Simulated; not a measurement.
C4H12GaO, doublet: at a first-order saddle point.

The input file, in.yaml:

```yaml
crystal:
  periodic: [false, false, false]
  atoms:
    - {symbol: H, position_ang: [0.783414, -1.117703, 0.481586]}
    - {symbol: C, position_ang: [-0.292393, -1.673885, 1.087443]}
    - {symbol: Ga, position_ang: [-0.448745, 0.363150, 0.340357]}
    - {symbol: C, position_ang: [-1.529576, 0.378089, -1.306142]}
    - {symbol: C, position_ang: [-0.411952, 1.632126, 1.838664]}
    - {symbol: O, position_ang: [1.439699, -0.178290, -0.069940]}
    - {symbol: C, position_ang: [1.887179, -0.426680, -1.377170]}
    - {symbol: H, position_ang: [-0.221393, -1.856965, 2.158633]}
    - {symbol: H, position_ang: [-0.822431, -2.472980, 0.570002]}
    - {symbol: H, position_ang: [-1.258968, 1.232402, -1.932750]}
    - {symbol: H, position_ang: [-1.385817, -0.533030, -1.889976]}
    - {symbol: H, position_ang: [-2.591601, 0.466187, -1.067276]}
    - {symbol: H, position_ang: [-0.176325, 2.635572, 1.475325]}
    - {symbol: H, position_ang: [-1.376503, 1.677931, 2.347826]}
    - {symbol: H, position_ang: [0.350791, 1.342896, 2.562755]}
    - {symbol: H, position_ang: [1.230034, -1.120157, -1.920311]}
    - {symbol: H, position_ang: [2.893568, -0.856849, -1.351054]}
    - {symbol: H, position_ang: [1.931018, 0.507985, -1.947873]}
basis:
  gaussian: {orbitals: def2-TZVPP}
magnetization: {spin_polarized: true, initial_magnetization: 1}
hamiltonian: {xc: {name: wB97X-V}}
```

Launched with

```bash
dft run in.yaml --threads 4 --pin off --events-out ev --progress --plain --max-ram 66560MiB --backend cuda --devices 0, --max-vram 37GiB
```

The run's output:

```
Functional definition: wB97X-V
  name "wB97X-V"
  cite "Mardirossian & Head-Gordon, Phys. Chem. Chem. Phys. 16, 9904 (2014) doi:10.1039/C3CP54374A"
  cite "Becke, J. Chem. Phys. 107, 8554 (1997) doi:10.1063/1.475007"
  cite "Vydrov & Van Voorhis, J. Chem. Phys. 133, 244103 (2010) doi:10.1063/1.3521275"
  parameter omega = 0.3/bohr
  parameter cx = 0.167
  parameter cx1 = 0.603
  parameter cx2 = 1.194
  parameter css0 = 0.556
  parameter css1 = -0.257
  parameter cos0 = 1.219
  parameter cos1 = -1.850
  parameter b = 6.0
  parameter c = 0.01
  exchange = spin_sum(e_x_unif_sr(omega)*poly(b97_u_x, 1 - cx, cx1, cx2)) + cx*exact_x_sr(omega) + exact_x_lr(omega)
  correlation = spin_sum(e_c_pw_same_spin*poly(b97_u_same, css0, css1))
      + integral(e_c_pw_opposite_spin*poly(b97_u_opposite, cos0, cos1)) + vv10(b, c)
1982 factors; their error is unknown
514 factors; integrals over basis functions are off by at most 8.2e-6 eV
mean field evaluation 1: about -58754.1697 eV, gradient 4.7e1 eV
mean field evaluation 2: about -58756.5953 eV, gradient 4.4e1 eV
mean field evaluation 4: about -58762.5080 eV, gradient 1.6e0 eV
mean field evaluation 8: about -58762.5427 eV, gradient 1.2e-1 eV
mean field evaluation 16: about -58762.6425 eV, gradient 2.8e-3 eV
mean field -58762.64251980 eV, -2159.4872818528 hartree, gradient 4.9e-5 eV, S^2 0.753499; 0 other end points of the search recorded, 0 dependent functions left out
reference -58762.64251734 eV, -2159.4872817624 hartree; 38, 37 occupied and 333, 334 virtual orbitals, 1982 factors
Total energy: -58762.64251734 eV, -2159.4872817624 hartree
```

Time: 5.5 s of wall clock on 4 CPU threads of an AMD EPYC 7R13 and a share of one NVIDIA H100; the host was shared. Peak host memory: 1.1 GiB.
